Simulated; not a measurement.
All-electron atom: Fm+ in [Rn] 5f12 7s1.

Method: scalar-relativistic Kohn-Sham, LDA (Slater exchange, Perdew-Wang correlation), spin-polarised, spherical densities, point nucleus; open shells are filled with parallel spins first (spin-orbit coupling, left out, can overturn this in heavy ions); computed with a radial shooting solver on a logarithmic mesh with Libxc functionals.

Energy parts (eV):
part                       energy
total                  -944687.81
kinetic                1160626.04
electron-nucleus      -2437488.61
Hartree                 346712.21
exchange-correlation    -14537.46

Orbitals (lengths in bohr, moments of r in powers of bohr; r(max) is where P^2 peaks):
1s up: occ. 1; eigenvalue (eV) -142896.6; <r^4> 1.230e-07; <1/r> 144.9; r(max) 0.006893
1s down: occ. 1; eigenvalue (eV) -142896.6; <r^4> 1.230e-07; <1/r> 144.9; r(max) 0.006893
2s up: occ. 1; eigenvalue (eV) -27616.64; <r^4> 0.00001613; <1/r> 34.14; r(max) 0.04217
2s down: occ. 1; eigenvalue (eV) -27616.62; <r^4> 0.00001613; <1/r> 34.14; r(max) 0.04217
2p up: occ. 3; eigenvalue (eV) -22145.94; <r^4> 0.00001626; <1/r> 26.91; r(max) 0.03709
2p down: occ. 3; eigenvalue (eV) -22145.92; <r^4> 0.00001626; <1/r> 26.91; r(max) 0.03709
3s up: occ. 1; eigenvalue (eV) -7156.349; <r^4> 0.0005684; <1/r> 12.45; r(max) 0.1202
3s down: occ. 1; eigenvalue (eV) -7156.074; <r^4> 0.0005683; <1/r> 12.45; r(max) 0.1202
3p up: occ. 3; eigenvalue (eV) -5668.720; <r^4> 0.0007318; <1/r> 10.45; r(max) 0.1254
3p down: occ. 3; eigenvalue (eV) -5668.430; <r^4> 0.0007317; <1/r> 10.45; r(max) 0.1254
3d up: occ. 5; eigenvalue (eV) -4553.092; <r^4> 0.0005722; <1/r> 9.591; r(max) 0.1029
3d down: occ. 5; eigenvalue (eV) -4552.854; <r^4> 0.0005722; <1/r> 9.592; r(max) 0.1029
4s up: occ. 1; eigenvalue (eV) -1911.691; <r^4> 0.01103; <1/r> 5.453; r(max) 0.2666
4s down: occ. 1; eigenvalue (eV) -1911.484; <r^4> 0.01103; <1/r> 5.453; r(max) 0.2666
4p up: occ. 3; eigenvalue (eV) -1428.218; <r^4> 0.01615; <1/r> 4.663; r(max) 0.2896
4p down: occ. 3; eigenvalue (eV) -1428.024; <r^4> 0.01615; <1/r> 4.663; r(max) 0.2896
4d up: occ. 5; eigenvalue (eV) -1003.546; <r^4> 0.01982; <1/r> 4.206; r(max) 0.2921
4d down: occ. 5; eigenvalue (eV) -1003.333; <r^4> 0.01981; <1/r> 4.207; r(max) 0.2921
4f up: occ. 7; eigenvalue (eV) -573.7307; <r^4> 0.02011; <1/r> 3.869; r(max) 0.2494
4f down: occ. 7; eigenvalue (eV) -573.4392; <r^4> 0.02009; <1/r> 3.869; r(max) 0.2494
5s up: occ. 1; eigenvalue (eV) -444.7320; <r^4> 0.1787; <1/r> 2.527; r(max) 0.5420
5s down: occ. 1; eigenvalue (eV) -443.8943; <r^4> 0.1783; <1/r> 2.529; r(max) 0.5418
5p up: occ. 3; eigenvalue (eV) -289.3892; <r^4> 0.3068; <1/r> 2.139; r(max) 0.6082
5p down: occ. 3; eigenvalue (eV) -288.3620; <r^4> 0.3062; <1/r> 2.140; r(max) 0.6079
5d up: occ. 5; eigenvalue (eV) -143.8961; <r^4> 0.5933; <1/r> 1.795; r(max) 0.6783
5d down: occ. 5; eigenvalue (eV) -142.7386; <r^4> 0.5929; <1/r> 1.796; r(max) 0.6778
6s up: occ. 1; eigenvalue (eV) -67.7519; <r^4> 4.414; <1/r> 1.065; r(max) 1.137
6s down: occ. 1; eigenvalue (eV) -66.7387; <r^4> 4.450; <1/r> 1.062; r(max) 1.138
6p up: occ. 3; eigenvalue (eV) -32.4023; <r^4> 13.08; <1/r> 0.8060; r(max) 1.394
6p down: occ. 3; eigenvalue (eV) -31.5931; <r^4> 13.12; <1/r> 0.8038; r(max) 1.397
5f up: occ. 7; eigenvalue (eV) -12.5248; <r^4> 5.813; <1/r> 1.212; r(max) 0.8259
5f down: occ. 5; eigenvalue (eV) -11.4080; <r^4> 6.046; <1/r> 1.208; r(max) 0.8257
7s up: occ. 1; eigenvalue (eV) -10.2159; <r^4> 258.3; <1/r> 0.3628; r(max) 2.991
7s down: occ. 0; eigenvalue (eV) -9.3776; <r^4> 280.0; <1/r> 0.3596; r(max) 2.990

The highest occupied level is 7s up at -10.216 eV. Spin moment in Bohr magnetons: 3.

Time and hardware: the run behind this took 0.51 s of wall time on one thread (processor not recorded).
